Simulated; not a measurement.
All-electron atom: Fm85+ in [Ne] 3s2 3p3.

All-electron calculation, scalar-relativistic Kohn-Sham, PBEsol, spin-unpolarised, spherical densities, point nucleus. Program: a radial shooting solver on a logarithmic mesh with Libxc functionals.

Energy parts (hartree):
part                       energy
total                 -24595.7547
kinetic                32173.6682
electron-nucleus      -58303.8010
Hartree                 1770.3433
exchange-correlation    -235.9651

Orbitals (lengths in bohr, moments of r in powers of bohr):
\begin{tabular}{lrrr}
orbital & occ. & eigenvalue (hartree) & <1/r> \\ \hline
1s & 2 & -5564.766 & 145.0 \\
2s & 2 & -1315.000 & 34.48 \\
2p & 6 & -1114.200 & 27.17 \\
3s & 2 & -524.9534 & 13.43 \\
3p & 3 & -467.6266 & 11.39 \\
3d & 0 & -433.4440 & 10.46 \\
4s & 0 & -276.9317 & 6.951 \\
4p & 0 & -253.9497 & 6.147 \\
\end{tabular}

The highest occupied level is 3p at -12724.8 eV. Summed over all electrons, <r^2> = 0.1123 bohr^2, which gives a Langevin (diamagnetic) susceptibility term of -0.089 x 10^-6 cm^3/mol. For comparison, the ionisation energy in NIST's Atomic Spectra Database is 12390 eV (theoretical). In exact Kohn-Sham theory the highest level is minus the ionisation energy, but local and semilocal functionals leave it too shallow, through self-interaction and a potential that decays too fast; potentials with the right tail come closer. The density falls to 0.001 e/bohr^3 at r = 0.41 bohr.

Beside tabulated values, note that spin-unpolarised runs miss the spin-polarisation part of the exchange energy of open shells, and scalar-relativistic runs lack spin-orbit coupling.

Run time: the run behind this took 0.11 s on one thread (processor not recorded).
